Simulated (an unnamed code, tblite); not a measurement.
Forces on the cluster Mo2C2 at its PBE0-D4/def2-TZVP geometry. Charge 0, multiplicity 1.

In the def2 sets Mo takes a core potential; there is no spin–orbit coupling. The xTB rows come from tblite. The restricted singlet is unstable towards broken spin symmetry in Hartree–Fock (as tested in another run); at PBE-D4/def2-TZVP this wasn't settled. Another isomer (triplet) lies 0.62 eV lower at PBE0-D4/def2-TZVP; other spin states weren't run for this one.

GFN1-xTB (tblite), largest force 53.96 eV/Å:

```xyz
4
positions Å, forces eV/Å
Mo    1.229    0.408    0.391   30.587   44.407    1.973
Mo    0.139   -1.304    0.331  -27.612  -46.356   -0.404
C    -0.713   -0.004   -0.868   -1.032    2.157   -0.178
C    -0.655    0.901    0.146   -1.943   -0.208   -1.391
```

GFN2-xTB (tblite), largest force 38.48 eV/Å:

```
Mo 22.103 31.474 1.345
Mo -19.531 -33.159 0.012
C -0.730 2.497 0.324
C -1.842 -0.812 -1.680
```

PBE-D4/def2-TZVP (unnamed code), largest force 1.23 eV/Å:

```
Mo 0.966 0.742 0.197
Mo -0.282 -1.190 0.163
C -0.360 -0.322 -0.823
C -0.324 0.770 0.463
```

Wall times with 4 atoms in the input: PBE-D4/def2-TZVP single point in the unnamed code, 1.9 s on 4 threads, on Arm Neoverse V1. The times give a sense of scale. The hosts were shared, so the times are rough. The unnamed code was a development build.
